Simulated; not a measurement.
Results of a calculation; reference values are marked as such.
The technetium ion Tc10+, configuration [Ar] 3d10 4s1 4p4 (not the ground configuration). Code: a radial shooting solver on a logarithmic mesh with Libxc functionals. Model: scalar-relativistic Kohn-Sham, PBE, spin-polarised, spherical densities, finite nucleus; open shells are filled with parallel spins first (spin-orbit coupling, left out, can overturn this in heavy ions); Fermi nuclear charge, rms radius 4.4112 fm.

Radial electron density D(r) = 4 pi r^2 rho(r):

```
   r/bohr * D(r) (the largest magnitude, 67.5, reaches the edge; | marks zero)
   0.0022 |  *
 0.002481 |   *
  0.00282 |   *
 0.003205 |     *
 0.003642 |      *
 0.004107 |       *
 0.004668 |         *
 0.005305 |           *
 0.006029 |             *
 0.006798 |                *
 0.007726 |                   *
 0.008781 |                      *
 0.009981 |                          *
  0.01125 |                             *
  0.01279 |                                 *
  0.01454 |                                    *
  0.01652 |                                       *
  0.01863 |                                         *
  0.02117 |                                           *
  0.02406 |                                           *
  0.02735 |                                           *
  0.03083 |                                          *
  0.03505 |                                        *
  0.03983 |                                      *
  0.04527 |                                     *
  0.05104 |                                     *
  0.05801 |                                      *
  0.06593 |                                          *
  0.07494 |                                              *
  0.08449 |                                                  *
  0.09603 |                                                     *
   0.1091 |                                                      *
    0.124 |                                                    *
   0.1399 |                                               *
    0.159 |                                         *
   0.1807 |                                    *
   0.2053 |                                  *
   0.2315 |                                  *
   0.2631 |                                     *
   0.2991 |                                        *
   0.3399 |                                         *
   0.3832 |                                      *
   0.4356 |                                *
    0.495 |                        *
   0.5626 |                 *
   0.6344 |           *
    0.721 |        *
   0.8195 |      *
   0.9314 |      *
     1.05 |     *
    1.193 |   *
    1.356 | *
    1.542 |*
    1.738 |*
    1.976 *
    2.245 *
    2.552 *
    2.877 *
     3.27 *
```

D(r) has 3 maxima, at r = 0.0241, 0.107, 0.329 bohr, and minima at 0.0483, 0.214 bohr, inside which lie 2.03, 11.12 electrons.

Time and hardware: the calculation behind this needed 0.17 s of wall time on one thread (processor not recorded).
